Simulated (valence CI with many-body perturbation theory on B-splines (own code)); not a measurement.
**Questions on No20+**

Computed by relativistic CI+MBPT: four valence electrons over a frozen Dirac-Fock core [Xe] 4f14 5d10, radial functions for each j: 8 s, 8 p, 9 d, 9 f, 6 g, 3 h, 2 i, with the one-electron correlation potential Σ1, the two-electron term Σ2, the three-electron term Σ3, Breit, model QED; selected CI, second order for the rest, scaled by the run's own slope (own B-spline code, finite nucleus).

No measured levels were compared; by estimate terms of the open shell hold to a few per cent of their energy, and close levels can change places; configurations with another count of f electrons can be misplaced by thousands of cm⁻¹. Core correlation moves these levels by up to 16000 cm⁻¹, and in measured spectra 5 to 20 % of such shifts remained as error; rates that hang on mixing are uncertain with them.

Levels are named by their leading jj configuration (3d3/2^4 stands for four electrons in 3d with j = 3/2), which in mixed levels can hold well under half, so a name can repeat and another be missing.

Rates and lifetimes use the calculated energies. Strong lines usually hold to 10 to 20 %, long lifetimes can be off by a factor of two.

What is the ground level?

(5f5/2^2 6s^2) J=4, composition 82 % 5f²6s² ³H + 15 % 5f²6s² ¹G, g = 0.836.

Where does the other parity begin?

At (5f5/2^3 6s) J=4, 135610 cm⁻¹.

What is the ionisation energy?

433.06 eV; NIST lists 448 ± 22 eV (theoretical).

How well does LS coupling describe the low levels?

Among the lowest 20 levels the leading LS term, summed over configurations, holds 68 % on average. For single configurations the figures are 67 % in LS and 91 % in jj coupling. Terms mix most in the J = 2 level at 161070 cm⁻¹, where the leading one holds 37 %.

Name the longest-lived excited levels whose lifetime is computed, and their main decay.

(5f5/2^2 6s^2) J=2 at 10928 cm⁻¹ lives 1100 s, mostly by E2 to (5f5/2^2 6s^2) J=4; (5f5/2^2 6s^2) J=0 at 42510 cm⁻¹ lives 1.43 s, mostly by E2 to (5f5/2^2 6s^2) J=2; (5f5/2^2 5f7/2 6s) J=8 at 189690 cm⁻¹ lives 25.2 ms, mostly by M1 to (5f5/2^2 5f7/2 6s) J=7.

Time and hardware: the calculation behind this took 7.6 min of wall time on one thread of Intel Xeon at 2.3 GHz. The host was shared with other jobs.
